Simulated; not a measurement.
Reactions of C2H6SSi, SMILES `[SiH3]C=CS`.

Gas-phase electronic energies from the program, PBE0-D4/def2-TZVP geometries. CCSD(T)/CBS is the MP2 limit (def2-TZVPP, def2-QZVPP) plus CCSD(T) − MP2 in def2-TZVPP, frozen cores. This one scheme is used for every species. Double bonds are as drawn, so ΔE can hold a change between cis and trans. Functionals use def2-TZVPP. B3LYP here is the variant with VWN-RPA as its local correlation; programs differ in this. Elements past krypton have def2 core potentials. For As, In, Sn outer-core shells are correlated without core-valence functions, which leaves a few kJ/mol of doubt a bond. Scalar relativity is left out up to krypton. One conformer a species, not always the lowest.

```csv
reaction,B3LYP-D4 (kJ/mol),CCSD(T)/CBS(def2) (kJ/mol)
`[SiH3]/C=C\S` + `O[Si](O)(F)Cl` → `O[Si](F)(Cl)O[SiH3]` + `C=CS`,-103,-102
`[SiH3]/C=C\S` + H₂ → `C=C[SiH3]` + H₂S,-53,-58
`[SiH3]/C=C\S` + `CB(C)O` → `CB(C)O[SiH3]` + `C=CS`,-80,-80
`[SiH3]/C=C\S` + `N[AsH2]` → `[SiH3]N[AsH2]` + `C=CS`,-52,-54
`[SiH3]/C=C\S` + `[OH][In]([OH])[SH]` → `[OH][In]([SH])[O][SiH3]` + `C=CS`,-100,-104
`[SiH3]/C=C\S` + `[OH][Sn][F]` → `[F][Sn][O][SiH3]` + `C=CS`,-110,-110
`[SiH3]/C=C\S` + NH₃ → `N/C=C\S` + SiH₄,29,39
`[SiH3]/C=C\S` + `N=C(O)F` → `N=C(F)O[SiH3]` + `C=CS`,-61,-63
```

Largest T1 diagnostic: 0.018, for `[OH][Sn][F]`.

Wall-clock times of runs on species here: PBE0-D4/def2-TZVP vibrational analysis (17 runs), 0.15 s to 5.7 min each. They ran on 2 to 4 threads of various AMD EPYC, Arm Neoverse and Intel Xeon processors (where recorded). Some shared hosts; development build.
